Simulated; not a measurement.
`C=C(F)BC` + HCl → `C=C(F)BCl` + CH₄ at 298.15 K and 1 bar (ligand exchange at a B–C bond).

Computed with an electronic-structure code on PBE0-D4/def2-TZVP structures; ΔE is electronic, products minus reactants. CCSD(T)/CBS is the MP2 limit (def2-TZVPP, def2-QZVPP) plus CCSD(T) − MP2 in def2-TZVPP, frozen cores. This one scheme is used for every species. Each species was taken in one conformer, which may not be the lowest.

| species | CCSD(T)/CBS energy (Eh) | H − E (kJ/mol) | S (J/(mol·K)) |
| --- | --- | --- | --- |
| `C=C(F)BC` | -242.32614 | 238.7 | 327.3 |
| HCl | -460.38127 | 26.6 | 186.8 |
| `C=C(F)BCl` | -662.28140 | 145.1 | 316.0 |
| CH₄ | -40.46206 | 127.4 | 186.2 |

H − E and S are ideal-gas, rigid-rotor, harmonic terms from PBE0-D4/def2-TZVP, for one conformer and one mirror image of each species. 1 Eh = 2625.50 kJ/mol, R = 8.31446 J/(mol·K).

**Question.** By hand: ΔE, ΔH, ΔS and ΔG.

**Answer.** ΔE = (-662.28140) + (-40.46206) − (-242.32614) − (-460.38127) = -0.03605 Eh = -94.6 kJ/mol. Δ(H − E) = 145.1 + 127.4 − 238.7 − 26.6 = 7.2, so ΔH = -87.4 kJ/mol. ΔS = 316.0 + 186.2 − 327.3 − 186.8 = -11.9 J/(mol·K). ΔG = -87.4 − 298.15 × (-11.9)/1000 = -83.9 kJ/mol.

**Question.** By hand: the equilibrium constant, and the temperature at which ΔG would vanish if ΔH and ΔS stayed fixed.

**Answer.** log₁₀ K = −ΔG/(RT ln 10) = 14.7. ΔG = 0 at ΔH/ΔS = 7345 K, far beyond where these terms or the molecules hold.

The number of gas molecules stays the same, so ΔS is small and ΔH decides. A doubt of 5 kJ/mol in ΔE shifts log₁₀ K by 0.9 here. Other conformers and mirror images would add mixing entropy, several J/(mol·K) or more a flexible species. These are equilibria of isolated gas molecules and say nothing of rates. Largest T1 diagnostic: 0.013 (customary marks: 0.02 for closed shells, 0.045 for open ones).

Wall-clock times of runs on species here (2 to 11 atoms): PBE0-D4/def2-TZVPP single point (4 runs), 0.2 to 1.4 s each; PBE0-D4/def2-TZVP relaxation (4 runs), 0.65 to 10 s each; MP2/def2-QZVPP single point (2 runs), 9 to 11 s each; PBE0-D4/def2-TZVP vibrational analysis (4 runs), 1.5 to 59 s each. They ran on 2 to 4 threads of AMD EPYC 9R45 or Intel Xeon 6975P-C (where recorded). Some hosts were shared, so the times are rough. The program was a development build.
